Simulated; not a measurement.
Results of a calculation; reference values are marked as such.
Cm IV, 93 electrons, occupied as [Rn] 5f5.5 7p1.5 (fractional occupations, a model configuration).

Code: a radial shooting solver on a logarithmic mesh with Libxc functionals. Model: scalar-relativistic Kohn-Sham, r2SCAN, spin-unpolarised, spherical densities, finite nucleus; meta-GGA in the generalised Kohn-Sham scheme; Fermi nuclear charge, rms radius 5.8153 fm.

Energy parts (hartree):
| part | energy |
|---|---|
| total | -31200.4918 |
| kinetic | 37338.9277 |
| electron-nucleus | -79431.1565 |
| Hartree | 11400.2315 |
| exchange-correlation | -508.4945 |

Orbitals (lengths in bohr, moments of r in powers of bohr; r(max) is where P^2 peaks):
\begin{tabular}{lrrrr}
orbital & occ. & eigenvalue (hartree) & r(max) & <r^2> \\ \hline
1s & 2 & -4736.307 & 0.007508 & 0.0002317 \\
2s & 2 & -902.9948 & 0.04517 & 0.003440 \\
2p & 6 & -739.0775 & 0.03909 & 0.003149 \\
3s & 2 & -232.8764 & 0.1282 & 0.02202 \\
3p & 6 & -187.6848 & 0.1320 & 0.02403 \\
3d & 10 & -150.8438 & 0.1083 & 0.02011 \\
4s & 2 & -62.29268 & 0.2848 & 0.1007 \\
4p & 6 & -47.50709 & 0.3062 & 0.1187 \\
4d & 10 & -33.41674 & 0.3090 & 0.1289 \\
4f & 14 & -18.83703 & 0.2668 & 0.1250 \\
5s & 2 & -15.31898 & 0.5863 & 0.4219 \\
5p & 6 & -10.65841 & 0.6521 & 0.5369 \\
5d & 10 & -5.91374 & 0.7293 & 0.7276 \\
6s & 2 & -3.37453 & 1.224 & 1.938 \\
6p & 6 & -2.18026 & 1.446 & 2.808 \\
5f & 5.5 & -1.54965 & 0.9008 & 1.515 \\
7p & 1.5 & -0.72611 & 3.437 & 14.80 \\
\end{tabular}

The highest occupied level is 7p at -19.758 eV. The density falls to 0.001 e/bohr^3 at r = 4.77 bohr.

Run time: the calculation behind this took 0.22 s on one thread (processor not recorded).
